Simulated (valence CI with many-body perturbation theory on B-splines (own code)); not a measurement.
**Level structure of Db92+**

Calculated by configuration interaction combined with many-body perturbation theory (CI+MBPT): three valence electrons over a frozen Dirac-Fock core [Ne], radial functions for each j: 9 s, 9 p, 8 d, 6 f, 3 g, 1 h, with the one-electron correlation potential Σ1, the two-electron term Σ2, the three-electron term Σ3, Breit, model QED; selected CI, second order for the rest, scaled by the run's own slope (own B-spline code, finite nucleus).

No measured spectrum was set against this ion. As an estimate, large intervals hold to a few tenths of a per cent, small ones and those within an open d or f shell to about a per cent.

Levels 1 to 33 of 33, with energies above the lowest level, (3s^2 3p1/2) J=1/2. "Leading %" is the weight of the configuration and term that name the level; weights of strongly mixed levels are sums over their largest components and can fall short, so below about 35 % the name and the second component can differ from the true leading terms, or belong to a minority configuration. In the jj column 3d3/2^4 stands for four electrons in 3d with j = 3/2. Lifetimes count E1, E2, E3, M1 and M2 decay at the calculated energies, and are blank where another channel may lead or the interval is too uncertain; long ones can be off by a factor of two.

```csv
No.,Configuration,Term,J,E (Ry),Leading %,Lifetime,g,Leading jj
1,3s2.3p,2P°,1/2,0.00,100,,0.621,3s^2 3p1/2 (100 %)
2,3s.3p2,4P,1/2,22.36,47,9.88 ps,1.992,3s 3p1/2^2 (100 %)
3,3s2.3p,2P°,3/2,155.00,99,12.5 ps,1.304,3s^2 3p3/2 (99 %)
4,3s.3p2,4P,3/2,173.48,85,1.68 ps,1.570,3s 3p1/2 3p3/2 (98 %)
5,3s.3p2,2D,5/2,175.68,65,22.3 ps,1.303,3s 3p1/2 3p3/2 (100 %)
6,3s2.3d,2D,3/2,177.26,35,107 fs,0.959,3s 3p1/2 3p3/2 (64 %)
7,3s.3p2,2P,1/2,179.19,68,10.9 fs,1.296,3s 3p1/2 3p3/2 (100 %)
8,3s2.3d,2D,3/2,182.86,62,7.49 fs,0.843,3s^2 3d3/2 (62 %)
9,3s.3p.3d,4F°,3/2,197.41,66,8.67 ps,0.581,3s 3p1/2 3d3/2 (93 %)
10,3s.3p.3d,2F°,5/2,199.79,38,12.9 ps,0.985,3s 3p1/2 3d3/2 (100 %)
11,3p3,2P°,3/2,200.09,31,187 fs,1.164,3p1/2^2 3p3/2 (62 %)
12,3s.3p.3d,4D°,1/2,203.24,52,14.5 fs,0.413,3s 3p1/2 3d3/2 (100 %)
13,3s.3p.3d,4D°,3/2,205.01,21,7.64 fs,1.248,3s 3p1/2 3d3/2 (69 %)
14,3s2.3d,2D,5/2,210.97,99,490 fs,1.173,3s^2 3d5/2 (99 %)
15,3p2.3d,2D,3/2,224.24,43,2.76 ps,0.767,3p1/2^2 3d3/2 (99 %)
16,3s.3p.3d,4P°,5/2,229.88,38,505 fs,1.336,3s 3p1/2 3d5/2 (100 %)
17,3s.3p.3d,2F°,7/2,231.74,42,572 fs,1.209,3s 3p1/2 3d5/2 (100 %)
18,3s.3p.3d,2F°,5/2,232.96,49,527 fs,1.018,3s 3p1/2 3d5/2 (100 %)
19,3s.3p.3d,2P°,3/2,233.25,39,264 fs,1.113,3s 3p1/2 3d5/2 (99 %)
20,3p2.3d,2D,5/2,256.34,37,503 fs,1.174,3p1/2^2 3d5/2 (99 %)
21,3s.3p2,4P,5/2,329.76,65,45.2 fs,1.429,3s 3p3/2^2 (100 %)
22,3s.3p2,2S,1/2,334.16,67,14.9 fs,1.941,3s 3p3/2^2 (100 %)
23,3s.3p2,2P,3/2,334.98,57,7.34 fs,1.174,3s 3p3/2^2 (100 %)
24,3p3,2D°,5/2,352.56,41,40.6 fs,1.191,3s 3p3/2 3d3/2 (58 %)
25,3p3,4S°,3/2,353.89,32,17.5 fs,1.400,3p1/2 3p3/2^2 (59 %)
26,3s.3p.3d,4P°,1/2,354.97,78,18.5 fs,2.127,3s 3p3/2 3d3/2 (93 %)
27,3s.3p.3d,4D°,3/2,355.28,31,8.71 fs,1.227,3s 3p3/2 3d3/2 (68 %)
28,3s.3p.3d,2F°,7/2,355.77,48,19.8 fs,1.180,3s 3p3/2 3d3/2 (99 %)
29,3p3,2P°,1/2,356.09,63,13.9 fs,0.608,3p1/2 3p3/2^2 (63 %)
30,3p3,2D°,5/2,356.46,35,9.39 fs,1.103,3s 3p3/2 3d3/2 (64 %)
31,3s.3p.3d,2D°,3/2,359.54,53,6.45 fs,1.013,3s 3p3/2 3d3/2 (90 %)
32,3s.3p.3d,2F°,5/2,360.77,47,5.32 fs,1.002,3s 3p3/2 3d3/2 (78 %)
33,3s.3p.3d,2P°,1/2,361.86,48,5.02 fs,0.613,3s 3p3/2 3d3/2 (70 %)
```

The ionisation energy to 3s2 1S_0 of the next ion comes out as 16402 eV (NIST: 16400 ± 400 eV (theoretical)). All 33 levels together are meant to be complete up to 373.93 Ry.

Timing: the run behind this took 17 s of wall time on one thread of Arm Neoverse V1. The host was shared with other jobs.
